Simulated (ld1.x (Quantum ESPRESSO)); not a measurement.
# Ba: PAW pseudisation with PBEsol, scalar-relativistic reference atom.

```json
{
 "Element": "barium",
 "Generator": "ld1.x (Quantum ESPRESSO) 7.5",
 "Type": "PAW",
 "Functional": "PBEsol",
 "Relativity": "scalar-relativistic",
 "Frozen core": "[Kr] 4d10",
 "Valence charge": "10",
 "Reference configuration": "5s2 5p6 5d0 6s1.5 6p0 (charge +0.5)",
 "Partial waves": "5s (bound): rcut 2.10, rcutus 2.25 bohr; 6s (bound): rcut 2.10, rcutus 2.25 bohr; 5p (bound): rcut 2.60, rcutus 2.95 bohr; 6p (bound, empty): rcut 2.60, rcutus 2.95 bohr; 5d (bound, empty): rcut 3.50, rcutus 3.75 bohr; 5d channel at 0.05 Ry: rcut 3.50, rcutus 3.75 bohr",
 "Local potential": "all-electron potential smoothed inside 3.55 bohr (lloc = -1)",
 "Core correction": "Bessel-smoothed model core inside 1.50 bohr",
 "Augmentation charge": "BESSEL, radius 1.60 bohr"
}
```

All-electron outer shells of the reference configuration (PBEsol, scalar-relativistic, ld1.x):

```tsv
shell	level (eV)	outermost node (bohr)	outermost maximum (bohr)
4d	-92.34	0.32	0.70
5s	-36.41	0.80	1.47
5p	-21.43	0.86	1.67
6s	-5.36	1.96	4.00
5d	-4.45	1.00	2.43
6p	-3.04	2.34	5.01
```

**Question.** Does the generator finish with these settings?

**Answer.** No. ld1.x (Quantum ESPRESSO) 7.5 stopped with "new_paw_hamiltonian: negative rho": the spherical valence density built from the smooth waves and the augmentation charge turned negative at some radius.

Timing: the calculation behind this lasted 0.16 s of wall time on one thread (processor not recorded).
